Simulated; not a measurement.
A set of 12 reactions (redistribution), with CCSD(T)/CBS values in kJ/mol:

```tsv
reaction	ΔE
`O[SiH2][AlH2]` + `CN[SiH2][SiH3]` → `CN[SiH2][AlH2]` + `O[SiH2][SiH3]`	5.3
`N[SiH]([AlH2])[SiH3]` + `[NH2][GaH][NH2]` → `N[SiH](N)[SiH3]` + `[NH2][GaH][AlH2]`	-45.3
`COB(C)O` + `C[CH]1[CH2][AlH]1` → `CB(C)O` + `CO[CH]1[CH2][AlH]1`	162.8
`CB(S)CF` + `N[SiH](F)CCl` → `CB(N)S` + `FC[SiH](F)CCl`	-19.5
`N#[C][Al]([F])[F]` + `[AlH2][SH]` → `[F][Al]([F])[SH]` + `N#[C][AlH2]`	-3.1
`N[SiH](F)C[SiH3]` + `O[SiH](Cl)Cl` → `F[SiH](Cl)C[SiH3]` + `N[SiH](O)Cl`	-2.9
`[F][GeH]([Cl])[I]` + `CC(C)OB(S)Cl` → `[F][Ge]([Cl])([Cl])[I]` + `CC(C)OBS`	16.0
`BC[NH][GeH3]` + `OB1CN1` → `BB1CN1` + `OC[NH][GeH3]`	147.1
`CS[SiH2][SeH]` + `CB(N)[TeH]` → `[SeH][SiH2][TeH]` + `CSB(C)N`	-12.2
`C[SiH2][SiH]([AlH2])Cl` + `BCC(O)=S` → `[AlH2][SiH]([SiH3])Cl` + `CBCC(O)=S`	-16.4
`S=CCB1C[SiH2]1` + `C[SiH2]P` → `PB1C[SiH2]1` + `C[SiH2]CC=S`	-5.6
`O/C=N/BF` + `[SiH3]B[SiH3]` → `FBB[SiH3]` + `O/C=N/[SiH3]`	43.2
```

Program: an electronic-structure code. Geometries: PBE0-D4/def2-TZVP. ΔE: electronic, gas phase. CCSD(T)/CBS is the MP2 limit (def2-TZVPP, def2-QZVPP) plus CCSD(T) − MP2 in def2-TZVPP, frozen cores. This one scheme is used for every species. Double bonds are as drawn, so ΔE can hold a change between cis and trans. DFT in def2-TZVPP. B3LYP here is the variant with VWN-RPA as its local correlation; programs differ in this. def2 core potentials past Kr. For Ga, Ge, I, Se, Te outer-core shells are correlated without core-valence functions, which leaves a few kJ/mol of doubt a bond. Scalar relativity is left out up to krypton. Each species was taken in one conformer, which may not be the lowest.

Q: Give the mean, mean absolute and largest difference (level minus CCSD(T)/CBS, kJ/mol) for: PBE-D4, PBE0-D4, B3LYP-D4, B2PLYP, B3LYP, MP2/def2-TZVPP, SCS-MP2/def2-TZVPP, CCSD/def2-TZVPP, CCSD(T)/def2-TZVPP, HF/def2-QZVPP, MP2/def2-QZVPP, SCS-MP2/def2-QZVPP, HF/CBS(def2), CCSD/CBS(def2). (An estimate is asked.)

A: the program gave:
```json
{"level": "PBE-D4", "mean": "-0.8", "mean absolute": "4.2", "largest": "-14.8"}
{"level": "PBE0-D4", "mean": "-0.3", "mean absolute": "2.8", "largest": "9.9"}
{"level": "B3LYP-D4", "mean": "-1.5", "mean absolute": "2.7", "largest": "-6.6"}
{"level": "B2PLYP", "mean": "-1.1", "mean absolute": "1.8", "largest": "-4.9"}
{"level": "B3LYP", "mean": "-2.1", "mean absolute": "2.9", "largest": "-7.6"}
{"level": "MP2/def2-TZVPP", "mean": "0.9", "mean absolute": "1.9", "largest": "7.3"}
{"level": "SCS-MP2/def2-TZVPP", "mean": "-0.4", "mean absolute": "1.6", "largest": "4.5"}
{"level": "CCSD/def2-TZVPP", "mean": "-0.5", "mean absolute": "1.4", "largest": "-3.4"}
{"level": "CCSD(T)/def2-TZVPP", "mean": "-0.2", "mean absolute": "0.9", "largest": "-1.8"}
{"level": "HF/def2-QZVPP", "mean": "-2.8", "mean absolute": "5.7", "largest": "-11.4"}
{"level": "MP2/def2-QZVPP", "mean": "1.0", "mean absolute": "2.0", "largest": "8.5"}
{"level": "SCS-MP2/def2-QZVPP", "mean": "-0.2", "mean absolute": "1.4", "largest": "-5.2"}
{"level": "HF/CBS(def2)", "mean": "-2.8", "mean absolute": "5.7", "largest": "-11.2"}
{"level": "CCSD/CBS(def2)", "mean": "-0.3", "mean absolute": "1.0", "largest": "2.2"}
```

The largest T1 diagnostic in the set is 0.017, for `PB1C[SiH2]1` (customary mark 0.02).

CCSD(T)/CBS is a level of theory with its own doubt, and the functionals carry their triple-zeta basis error, so these figures describe this set and don't rank the functionals.

Wall-clock times of runs on species here (5 to 15 atoms): PBE-D4/def2-TZVPP single point (48 runs), 0.9 to 19 s each on 2 to 4 threads, plus one NVIDIA H100 GPU for 2 of the runs; PBE0-D4/def2-TZVPP single point (48 runs), 0.85 to 25 s each on 2 to 4 threads, plus one NVIDIA H100 GPU for 2 of the runs; MP2/def2-QZVPP single point (44 runs), 3.3 to 61 s each on 2 to 4 threads, plus one NVIDIA H100 GPU for 3 of the runs; PBE0-D4/def2-TZVP relaxation (48 runs), 7.5 s to 3.1 min each on 2 to 4 threads, plus one NVIDIA H100 GPU for 3 of the runs; CCSD(T)/def2-TZVPP single point (48 runs), 2.4 s to 22 min each on 2 to 4 threads, plus one NVIDIA H100 GPU for 6 of the runs; PBE0-D4/def2-TZVP vibrational analysis (30 runs), 26 s to 4.9 min each on 2 to 4 threads, plus one NVIDIA H100 GPU for one of the runs. They ran on various AMD EPYC, Arm Neoverse and Intel Xeon processors (where recorded). Some hosts and some GPUs were shared, so the times are rough. The program was a development build.
